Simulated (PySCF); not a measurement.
## From MP2 to CCSD(T): MB along the halogens

MP2 and CCSD(T) in PySCF with def2-TZVPP on every atom (core potentials on I, At), for the lowest determinant that a PBE0 search found; no spin–orbit coupling.

| molecule | state (unpaired electrons) | MP2 Re (Å) | MP2 ωe (cm⁻¹) | MP2 De (eV) | CCSD(T) Re (Å) | CCSD(T) ωe (cm⁻¹) | CCSD(T) De (eV) |
| --- | --- | --- | --- | --- | --- | --- | --- |
| BF | singlet (closed shell) | 1.269 | 1409 | 8.07 | 1.273 | 1396 | 7.70 |
| BCl | singlet (closed shell) | 1.712 | 863 | 5.37 | 1.724 | 842 | 5.17 |
| BBr | singlet (closed shell) | 1.881 | 710 | 4.62 | 1.897 | 691 | 4.46 |
| BI | singlet (closed shell) | 2.105 | 606 | 3.81 | 2.128 | 586 | 3.65 |
| BAt | singlet (closed shell) | 2.202 | 566 | 3.50 | ? | ? | ? |

Question: Estimate the CCSD(T) values of BAt by adding the mean shift from MP2 to CCSD(T) of the other rows, and compare with the calculation.

Answer: The mean shifts are +1.4 pm, -18 cm⁻¹ and -0.22 eV, which give 2.216 Å, 548 cm⁻¹ and 3.28 eV. CCSD(T)/def2-TZVPP gives Re = 2.228 Å, ωe = 544 cm⁻¹, De = 3.35 eV.

Question: What are the mean differences of MP2 from CCSD(T) over the whole series?

Answer: Re -1.6 pm, ωe +19 cm⁻¹, De +0.21 eV.

In a basis of this size CCSD(T) is itself not converged; it tends to give bonds that are too long and too weak.

Correlated steps freeze the inner cores (2 to 10 orbitals); shallow outer-core shells are correlated. Spin–orbit coupling is left out, which matters for elements this heavy, above all for dissociation energies. Where the molecule has an RHF reference, its open-shell atoms are computed with UHF.
